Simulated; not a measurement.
Z-matrix (Å, degrees):
```
B
N 1 1.3884
H 2 1.0065 1 123.51
H 2 1.0083 3 113.39 1 179.99
H 1 1.1947 2 119.58 3 -0.01
C 1 1.5711 5 120.22 2 -179.96
N 6 1.2763 1 125.78 5 0.25
H 7 1.0248 6 110.03 1 -0.03
H 6 1.0991 7 114.85 8 -180.00
```
Charge +1, spin multiplicity 2.

The numbers are results of an electronic-structure code with frozen-core CCSD(T)/cc-pVTZ // B3LYP-D3(BJ)/def2-TZVP, not measurements. The geometry is that of the parent before the electron was removed.

The HF energy is -174.13509 Ha and the MP2 correlation energy is -0.61972 Ha.

Task: Estimate the CCSD correlation energy, the (T) correction, the total energy and the T1 diagnostic.

Result: 
```yaml
CCSD correlation energy: -0.66732 Ha
"(T) correction": -0.03020 Ha
CCSD(T) total energy: -174.83261 Ha
T1 diagnostic: 0.042
```
